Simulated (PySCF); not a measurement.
Finite-field polarisability of Pb⁺ (lead, charge +1)

[Xe] 4f14 5d10 6s2 6p1, 2P determinant. Computed with PySCF 2.14 in ANO-RCC-VTZP, with scalar relativity by spin-free X2C-1e. Frozen: [Xe] 4f14 5d10. Energy changes in a uniform field (μhartree):

```tsv
axis	F (au)	HF	MP2	CCSD	CCSD(T)
x	0.0029	-98.086	-96.916	-96.510	-96.495
x	0.0058	-392.360	-387.682	-386.062	-386.002
y	0.0026	-96.885	-96.186	-96.186	-96.173
y	0.0052	-387.628	-384.828	-384.828	-384.777
```

By symmetry the remaining axis equals x.

Problem. Derive α along x at CCSD(T) from the two fields.

Solution. With ΔE = −αF²/2 − γF⁴/24, α = −(16 ΔE(F) − ΔE(2F))/(6F²) = 22.95 bohr³.

Problem. And the mean polarisability at each level?

Solution. The components xx, yy, zz at CCSD(T) are 22.95, 28.45, 22.95, the third axis being equal by symmetry to one of the two computed. Means: HF 25.10, MP2 24.85, CCSD 24.79, CCSD(T) 24.78 bohr³.

Spin-orbit coupling, absent here, splits the open shell strongly.

The basis has no added diffuse functions, which lowers α.
